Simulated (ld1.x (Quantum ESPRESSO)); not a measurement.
## astatine (At): TM pseudisation with LDA (PZ), scalar-relativistic reference atom.

astatine, norm-conserving Troullier–Martins (Kleinman–Bylander form), made with ld1.x (Quantum ESPRESSO) 7.5 (LDA (PZ), scalar-relativistic). Core [Xe] 4f14, reference 5d10 6s1.5 6p5.5. Waves: 6p (bound): rc 1.90 bohr; 5d (bound): rc 1.80 bohr; 6s (bound): rc 1.50 bohr. Local part: the s channel. Core correction: a·sin(br)/r model core, default radius (core density twice the valence density).

All-electron outer shells of the reference configuration (LDA (PZ), scalar-relativistic, ld1.x):

```tsv
shell	level (eV)	outermost node (bohr)	outermost maximum (bohr)
5s	-187.57	0.43	0.74
5p	-117.74	0.46	0.81
5d	-40.51	0.49	0.97
6s	-20.15	0.93	1.70
6p	-7.16	1.07	2.16
```

Q: Does the generator finish with these settings?

A: Yes, a potential is produced and its reference levels are reproduced.

Q: Estimate the cutoffs (Ry, on a coarse ladder) from which the occupation-weighted sum of valence levels, in a spherical-Bessel basis at the reference potential, stays within 10 and 1 mRy of its value at 400 Ry.

A: 70 Ry and 120 Ry.

Q: What does a ghost test show?

A: No extra level below or beside the all-electron valence levels (p, d, s, f tested).

Q: Tests: 5d10 6s2 6p5; 5d10 6s2 6p4; 5d10 6s2 6p3; 5d10 6s2 6p1; 5d10 6s1 6p5; 5d9 6s2 6p5; 5d10 6s2 6p5.3. Which has the largest error in its energy relative to the reference configuration, and how large is it?

A: 5d9 6s2 6p5, with -137 meV (all-electron minus pseudo) on +40.06 eV.

Time and hardware: the run behind this needed 2.7 s of wall time on one thread (processor not recorded).
